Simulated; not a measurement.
Program: an electronic-structure code. Geometries: PBE0-D4/def2-TZVP. ΔE: electronic, gas phase. CCSD(T)/CBS adds triple-zeta CCSD(T) − MP2 to the extrapolated MP2 energy (def2 sets, frozen cores). DFT in def2-TZVPP. B3LYP here is the variant with VWN-RPA as its local correlation; programs differ in this. Each species was taken in one conformer, which may not be the lowest.

Consider the ligand exchange at the Si–O bond: `[CH3][AlH][O][SiH2][SiH3]` + `O[SiH2]S` → `[SiH3][SiH2]O[SiH2]S` + `[CH3][AlH][OH]`.

```csv
level,ΔE (kJ/mol),difference from CCSD(T)/CBS
PBE-D4,5.0,0.2
r2SCAN-D4,6.4,1.6
PBE0-D4,5.7,0.9
B3LYP-D4,4.2,-0.6
ωB97X-V,5.5,0.7
ωB97M-V,5.3,0.5
B2PLYP,6.7,1.9
PBE,7.2,2.4
r2SCAN,7.0,2.2
PBE0,7.8,3.0
B3LYP,7.9,3.1
HF/def2-TZVPP,9.8,5.0
MP2/def2-TZVPP,4.7,-0.1
SCS-MP2/def2-TZVPP,5.5,0.7
CCSD/def2-TZVPP,6.2,1.4
CCSD(T)/def2-TZVPP,5.6,0.8
HF/def2-QZVPP,9.8,5.0
MP2/def2-QZVPP,4.3,-0.5
SCS-MP2/def2-QZVPP,5.1,0.3
HF/CBS(def2),9.8,5.0
MP2/CBS(def2),3.9,-0.9
CCSD/CBS(def2),5.4,0.6
CCSD(T)/CBS,4.8,0
```

Largest T1 diagnostic among the species: 0.012.

In def2-TZVPP, CCSD(T) changes the Hartree–Fock value by −4.2 kJ/mol (the triples alone add −0.6 kJ/mol) and MP2 changes it by −5.1 kJ/mol. The D4 term adds −3.7 kJ/mol with B3LYP and −2.1 kJ/mol with PBE0; it sums over pairs of atoms, weighted by their polarisabilities, and B3LYP, whose exchange is more repulsive, gets the larger term.

CCSD(T)/CBS has its own doubt, a few kJ/mol and more with outer-core shells, so smaller differences from it don't rank the levels.

Wall times of runs on species here (7 to 14 atoms): PBE-D4/def2-TZVPP single point (4 runs), 3.1 to 4.3 s each; B3LYP-D4/def2-TZVPP single point (4 runs), 4.4 to 9.5 s each; MP2/def2-QZVPP single point (4 runs), 18 to 41 s each; CCSD(T)/def2-TZVPP single point (4 runs), 38 s to 18 min each. They ran on 2 to 4 threads of AMD EPYC 7571 or Arm Neoverse V1 (where recorded). Some hosts were shared, and the program was a development build.
